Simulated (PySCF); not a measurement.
Al(H)2(F)(OH2) (AlFH₄O), SMILES O.[F][AlH2] (of its parts, which are bonded in the computed structure), neutral, multiplicity 1.

Geometry optimised at PBE0-D3(BJ)/def2-TZVP.

All values below come from PySCF with HF/def2-TZVPD.

Computed frontier levels, gap, dipole moment and polarisability:
highest occupied level: -11.07 eV
lowest empty level: 0.89 eV
orbital gap: 11.96 eV
dipole moment: 0.932 e·Å
quadrupole, principal values (traceless, Buckingham form, about the centre of nuclear charge): -7.46, -3.50, 10.96 D·Å
mean static polarisability: 32.8 bohr³ (4.86 Å³)
polarisability, principal values: 30.9, 32.8, 34.6 bohr³
